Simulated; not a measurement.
The numbers below are computed, except where a source is named.
Ionisation ladder of gadolinium, from Gd I to Gd XXII. Each ion is in the ground configuration listed by NIST, and IE = E(next ion) - E(this ion). Code: a radial shooting solver on a logarithmic mesh with Libxc functionals. Model: Dirac Kohn-Sham, exchange-only PBE, spin-unpolarised, spherical densities, finite nucleus; open shells fill j = l - 1/2 first; Fermi nuclear charge, rms radius 5.1569 fm.

| species | configuration | IE, Delta-SCF (eV) | <r> HOMO (bohr) | IE, NIST (eV) | kind | error (eV) |
|---|---|---|---|---|---|---|
| Gd I | [Xe] 4f7 5d1 6s2 | 6.021 | 2.91 | 6.150 | exp. | -0.129 |
| Gd II | [Xe] 4f7 5d1 6s1 | 11.642 | 2.60 | 12.08 | semi-emp. | -0.434 |
| Gd III | [Xe] 4f7 5d1 | 19.170 | 2.42 | 20.54 | semi-emp. | -1.370 |
| Gd IV | [Xe] 4f7 | 41.413 | 0.862 | 44.4 | semi-emp. | -3.027 |
| Gd V | [Xe] 4f6 | 71.417 | 0.800 | - |  | - |
| Gd VI | [Kr] 4d10 4f6 5s2 5p5 | 86.077 | 0.787 | 89 | theory | -2.923 |
| Gd VII | [Kr] 4d10 4f6 5s2 5p4 | 101.23 | 0.776 | 106 | theory | -4.8 |
| Gd VIII | [Kr] 4d10 4f6 5s2 5p3 | 116.83 | 0.765 | 123 | theory | -6.2 |
| Gd IX | [Kr] 4d10 4f6 5s2 5p2 | 133.88 | 0.754 | 144 | theory | -10.1 |
| Gd X | [Kr] 4d10 4f5 5s2 5p2 | 159.07 | 0.724 | 165 | theory | -5.9 |
| Gd XI | [Kr] 4d10 4f5 5s2 5p1 | 176.72 | 0.714 | 183 | theory | -6.3 |
| Gd XII | [Kr] 4d10 4f5 5s2 | 202.65 | 0.706 | 213 | theory | -10.3 |
| Gd XIII | [Kr] 4d10 4f4 5s2 | 255.16 | 0.682 | 246 | theory | +9.2 |
| Gd XIV | [Kr] 4d10 4f5 | 242.11 | 0.687 | 268 | theory | -25.9 |
| Gd XV | [Kr] 4d10 4f2 5s2 | 286.04 | 1.10 | 288 | theory | -2.0 |
| Gd XVI | [Kr] 4d10 4f3 | 312.99 | 0.647 | 319 | theory | -6.0 |
| Gd XVII | [Kr] 4d10 4f2 | 347.42 | 0.629 | 352 | theory | -4.6 |
| Gd XVIII | [Kr] 4d10 4f1 | 383.15 | 0.613 | 384 | theory | -1.3 |
| Gd XIX | [Kr] 4d10 | 563.92 | 0.587 | 565 | theory | -1.1 |
| Gd XX | [Kr] 4d9 | 601.80 | 0.580 | 601 | theory | +0.8 |
| Gd XXI | [Kr] 4d8 | 640.33 | 0.573 | 639 | theory | +1.3 |
| Gd XXII | [Kr] 4d7 | 679.51 | 0.567 | 680 | theory | -0.5 |

Reference values: NIST Atomic Spectra Database (exp. = measured, semi-emp. = semi-empirical, theory = theoretical value adopted there). Errors are taken from the NIST values before rounding. The ionisation energy per charge of the ion left behind rises most, in proportion, at Gd IV ([Xe] 4f7), from 6.390 to 10.353 eV. Against the entries that are not theoretical the mean signed error is -4.8 % and the largest -6.8 %. Spin polarisation and multiplet splitting are left out, so open shells lie too high by an amount that depends on their filling. Where the value falls from one ion to the next, the NIST configurations are not the lowest of this model.

Beside tabulated values, note that spin-unpolarised runs miss the spin-polarisation part of the exchange energy of open shells. No tabulated value is given for the 4+ ions of Nd, Pm and Eu to Yb, where it belongs to another shell than the one emptied here.

Time and hardware: 23 timed runs behind this needed 0.1 to 0.19 s of wall time each (median 0.14 s), on one thread (processor not recorded).
